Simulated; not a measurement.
Initial-state core-level shifts of neutral thorium when its valence configuration changes from [Rn] 6d2 7s2. Method: Dirac Kohn-Sham, BLYP, spin-unpolarised, spherical densities, finite nucleus; open shells fill j = l - 1/2 first; Fermi nuclear charge, rms radius 5.7848 fm; computed with a radial shooting solver on a logarithmic mesh with Libxc functionals. Shifts are changes of the shell-averaged eigenvalues in eV (positive: less bound); the change of the density at the nucleus, which sets a Mossbauer isomer shift, is in e/bohr^3, on a base of 5.219e+06.

6d4: 2s +2.082; 3s +2.069; 4d +2.058; 5p +2.049; density at nucleus -276.1
6d2 7s1 7p1: 2s -0.975; 3s -0.979; 4d -0.980; 5p -0.975; density at nucleus -114.0
5f1 6d2 7s1: 2s +4.894; 3s +5.214; 4d +5.148; 5p +4.990; density at nucleus -230.7
6d3 7s1: 2s +1.153; 3s +1.145; 4d +1.138; 5p +1.131; density at nucleus -148.4
5f1 6d1 7s1 7p1: 2s +3.103; 3s +3.441; 4d +3.374; 5p +3.215; density at nucleus -203.7
6d2 7p2: 2s -1.877; 3s -1.886; 4d -1.887; 5p -1.877; density at nucleus -240.8
5f1 6d1 7s2: 2s +4.053; 3s +4.389; 4d +4.324; 5p +4.162; density at nucleus -100.1
6d2.5 7s1.5: 2s +0.603; 3s +0.599; 4d +0.595; 5p +0.591; density at nucleus -77.1

Time and hardware: 9 timed runs behind this took 0.19 to 0.27 s of wall time each (median 0.21 s), on one thread (processor not recorded).
